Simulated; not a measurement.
Values are calculated unless marked as measured or tabulated.
Species: Rn4+. Configuration: [Hg] 6p2 (the NIST ground configuration). Level of theory: scalar-relativistic Kohn-Sham, PBEsol, spin-polarised, spherical densities, finite nucleus; open shells are filled with parallel spins first (spin-orbit coupling, left out, can overturn this in heavy ions); Fermi nuclear charge, rms radius 5.6915 fm (a radial shooting solver on a logarithmic mesh with Libxc functionals).

Radial electron density D(r) = 4 pi r^2 rho(r):

```
   r/bohr * D(r) (the largest magnitude, 165, reaches the edge; | marks zero)
 0.002568 |                *
  0.00299 |                   *
 0.003453 |                      *
 0.004019 |                          *
 0.004642 |                             *
 0.005404 |                                 *
 0.006241 |                                   *
 0.007265 |                                      *
 0.008391 |                                       *
 0.009768 |                                        *
  0.01128 |                                       *
  0.01313 |                                      *
  0.01517 |                                    *
  0.01766 |                                   *
  0.02039 |                                   *
  0.02374 |                                     *
  0.02742 |                                        *
  0.03192 |                                             *
  0.03686 |                                                  *
  0.04291 |                                                      *
  0.04956 |                                                      *
  0.05769 |                                                   *
  0.06663 |                                              *
  0.07757 |                                           *
  0.08958 |                                           *
   0.1043 |                                               *
   0.1204 |                                                   *
   0.1402 |                                                   *
   0.1619 |                                             *
   0.1885 |                                    *
   0.2177 |                              *
   0.2534 |                              *
   0.2927 |                                  *
   0.3407 |                                   *
   0.3935 |                               *
   0.4581 |                      *
   0.5291 |               *
   0.6159 |           *
   0.7113 |          *
   0.8281 |         *
   0.9564 |       *
    1.113 |     *
    1.286 |   *
    1.497 |  *
    1.729 | *
    2.012 |*
    2.324 |*
    2.706 *
    3.125 *
    3.638 *
    4.201 *
    4.891 *
    5.648 *
```

D(r) has 4 maxima, at r = 0.00977, 0.0465, 0.129, 0.327 bohr, and minima at 0.0191, 0.0827, 0.232 bohr, inside which lie 1.85, 10.95, 30.06 electrons.

The run behind this needed 0.28 s (wall time) on one thread (processor not recorded).
